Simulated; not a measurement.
Reactions of C₄H₁₀S₂ (`CCSSCC`).

Calculated with an electronic-structure code (gas phase, PBE0-D4/def2-TZVP geometries, no zero-point term in ΔE). CBS: MP2 limit from def2 TZ/QZ plus the TZ coupled-cluster correction, frozen cores. This one scheme is used for every species, atoms too. DFT in def2-TZVPP. B3LYP here is the variant with VWN-RPA as its local correlation; programs differ in this. No spin–orbit coupling; open shells (•) take unrestricted orbitals. Spin–orbit coupling would lower the free atoms: a little for C, S. Bonds to Mg are less sure, by a few kJ/mol each and by 10 to 20 or more in all where they break to atoms, as the def2 sets lack core-valence functions. Each species was taken in one conformer, which may not be the lowest.

```
                                                reaction  CCSD(T)/CBS(def2) (kJ/mol)
  `CCSSCC` + `[NH2][Mg][OH]` → `C[O][Mg][NH2]` + `CCSSC`                          66
                     `CCSSCC` + `NCN` → `CCNCN` + `CCSS`                          35
`CCSSCC` + `C[NH][AlH][F]` → `C[N](C)[AlH][F]` + `CCSSC`                          35
                 `CCSSCC` + `CCC#N` → `CCCCC#N` + `CCSS`                           ?
           `CCSSCC` + `OB(Cl)Cl` → `CCOB(Cl)Cl` + `CCSS`                          44
                           `CCSSCC` + H₂ → `CCSSC` + CH₄                         -61
                     `CCSSCC` + `NCN` → `CNCN` + `CCSSC`                          35
                  `CCSSCC` → `CCSSC` + `[CH2]` (triplet)                         442
                          `CCSSCC` → 4 C• + 10 H• + 2 S•                           ?
             `CCSSCC` + `O=C(O)O` → `COC(=O)O` + `CCSSC`                           ?
```

**Question.** Fill in the missing values. (Best estimate.)

**Answer.** Computed: `CCSSCC` + `CCC#N` → `CCCCC#N` + `CCSS`: +5.8 kJ/mol; `CCSSCC` → 4 C• + 10 H• + 2 S•: +5959.0 kJ/mol; `CCSSCC` + `O=C(O)O` → `COC(=O)O` + `CCSSC`: +49.2 kJ/mol.

Largest T1 diagnostic: 0.014, for `O=C(O)O`.

Wall-clock times of runs on species here (2 to 16 atoms): PBE0-D4/def2-TZVPP single point (19 runs), 0.05 to 39 s each on 2 to 4 threads, plus one NVIDIA H100 GPU for 2 of the runs; PBE0-D4/def2-TZVP vibrational analysis (17 runs), 0.15 s to 3.1 min each on 2 to 4 threads, plus one NVIDIA H100 GPU for 2 of the runs. They ran on various AMD EPYC, Arm Neoverse and Intel Xeon processors (where recorded). Some hosts and some GPUs were shared, and the program was a development build.
